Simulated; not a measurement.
Values are calculated unless marked as measured or tabulated.
Level of theory: scalar-relativistic Kohn-Sham, exchange-only LDA, spin-polarised, spherical densities, finite nucleus; open shells are filled with parallel spins first (spin-orbit coupling, left out, can overturn this in heavy ions); Fermi nuclear charge, rms radius of each element as measured or else 0.836 A^(1/3) + 0.57 fm (a radial shooting solver on a logarithmic mesh with Libxc functionals). Response by self-consistent Sternheimer equations with the Hartree and adiabatic exchange-only LDA kernel, the relativistic mass of each level held fixed and spin-orbit coupling left out. For heavy and open-shell atoms this level of theory can miss by tens of per cent. Rank Te+, As3+, Pd, Hg+, Tm2+, Si, Sr+, No+, Ni+ (NIST ground configurations) by static dipole polarisability, largest first.

Answer. Sr+ 87.55, Si 47.41, No+ 45.50, Pd 35.02, Te+ 23.28, Hg+ 19.28, Ni+ 10.16, Tm2+ 8.535, As3+ 6.583 bohr^3.

Timing: 9 timed runs behind this took 0.45 to 2.5 s of wall time each (median 1.1 s), on one thread (processor not recorded).
